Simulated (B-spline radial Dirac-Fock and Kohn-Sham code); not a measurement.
## Electron momentum distribution of Bh⁷⁸⁺: Compton profiles

System: the Bh⁷⁸⁺ ion in the configuration 1s2 2s2 2p6 3s2 3p6 3d10 4s1 (predicted ground configuration).

Level of theory: the impulse approximation on configuration-average Dirac-Fock orbitals; an atomic code on a B-spline grid. pz is in atomic units of momentum; subshell profiles are per electron, for a selection of subshells; open shells are spread over both j values by their weights.

```
  pz   J total   J 2p3/2   J 3p1/2   J 3p3/2   J 4s1/2
   0    0.6571    0.0127    0.0259    0.0300    0.0745
0.64    0.6557    0.0127    0.0259    0.0300    0.0735
0.92    0.6542    0.0127    0.0259    0.0300    0.0725
 1.3    0.6514    0.0127    0.0259    0.0300    0.0704
 1.9    0.6452    0.0127    0.0259    0.0300    0.0661
 2.8    0.6324    0.0127    0.0259    0.0300    0.0574
 4.1    0.6090    0.0127    0.0258    0.0297    0.0429
 5.9    0.5731    0.0127    0.0253    0.0289    0.0251
 8.5    0.5224    0.0126    0.0238    0.0261    0.0124
  12    0.4519    0.0124    0.0200    0.0198    0.0105
  18    0.3151    0.0115    0.0110   0.00829   0.00545
  26    0.1787   0.00939   0.00320   0.00204   0.00127
  37   0.08737   0.00593  0.000979   0.00146  0.000985
  54   0.03446   0.00234  0.000855  0.000878  0.000183
  78   0.01320  0.000576  0.000413  0.000232  3.67e-05
 110  0.005470  0.000107  0.000130  4.16e-05  3.20e-05
```

J(0) = 0.6571. The 3d5/2 subshell gives the largest part, 18 %.

Mean momentum ⟨p⟩ by subshell (a.u.): 1s1/2 156, 2s1/2 55.0, 2p1/2 70.2, 2p3/2 49.7, 3s1/2 26.8, 3p1/2 31.7, 3p3/2 25.8, 3d3/2 30.7, 3d5/2 29.2, 4s1/2 16.7.

Values without a named source are computed, but for edge energies of neutral atoms, which are taken from tables.
